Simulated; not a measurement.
# C4H3F3: which of these isomers lies lowest?

5 of its isomers, all singlets with charge 0: A = `FC1C=CC1(F)F`; B = `FC1=CC(F)(F)C1`; C = `FC1=CCC1(F)F`; D = `FC1=C(F)C(F)C1`; E = `CC#CC(F)(F)F`.

Shapes, held fixed at every level: PBE0-D4/def2-TZVP. Programs: an electronic-structure code.

Electronic energies in kJ/mol, without zero-point or thermal terms.

```json
{"level": "HF/def2-TZVPP", "kind": "Hartree–Fock", "B − A": "-10.8", "C − A": "+4.5", "D − A": "+42.5", "E − A": "-28.8"}
{"level": "SPW92/def2-TZVPP", "kind": "LDA", "B − A": "-26.6", "C − A": "-10.7", "D − A": "+16.1", "E − A": "+2.4"}
{"level": "BHLYP-D4/def2-TZVPP", "kind": "global hybrid", "B − A": "-14.2", "C − A": "+0.6", "D − A": "+33.8", "E − A": "-16.8"}
{"level": "wB97X-V/def2-TZVPP", "kind": "range-separated hybrid", "B − A": "-15.8", "C − A": "-1.2", "D − A": "+32.5", "E − A": "-1.8"}
{"level": "B2PLYP/def2-TZVPP", "kind": "double hybrid", "B − A": "-15.5", "C − A": "-1.7", "D − A": "+29.5", "E − A": "-28.4"}
{"level": "MP2/def2-TZVPP", "kind": "perturbation theory", "B − A": "-16.6", "C − A": "-2.7", "D − A": "+30.9", "E − A": "-28.5"}
{"level": "CCSD/def2-SVP", "kind": "coupled cluster or CI", "B − A": "-15.7", "C − A": "-2.7", "D − A": "+38.1", "E − A": "-33.1"}
{"level": "CCSD(T)/CBS estimate", "kind": "coupled cluster or CI", "B − A": "-13.0", "C − A": "+0.2", "D − A": "+34.9", "E − A": "-12.8"}
```

The highest level, CCSD(T)/CBS estimate, puts B lowest of these. HF/def2-TZVPP, BHLYP-D4/def2-TZVPP, B2PLYP/def2-TZVPP, MP2/def2-TZVPP, CCSD/def2-SVP put another isomer lowest. The B − A difference spans -26.6 to -10.8 kJ/mol over the levels. The CBS estimate extrapolates MP2 from def2-TZVPP and def2-QZVPP and adds CCSD(T) − MP2 in the triple-zeta set, cores frozen.

Time and hardware: 35 of the runs behind this (inputs of 10 atoms) needed 0.85 s to 6 min of wall time each (median 6.5 s), on 4 threads of various Arm Neoverse and Intel Xeon processors (where recorded). For example: BHLYP-D4/def2-TZVPP single point (5 runs), 1.8 to 3.4 s each; CCSD(T)/def2-TZVPP single point (5 runs), 69 s to 6 min each. Each time covers all that its run computed. Some hosts were shared, so the times are rough. The program was a development build.
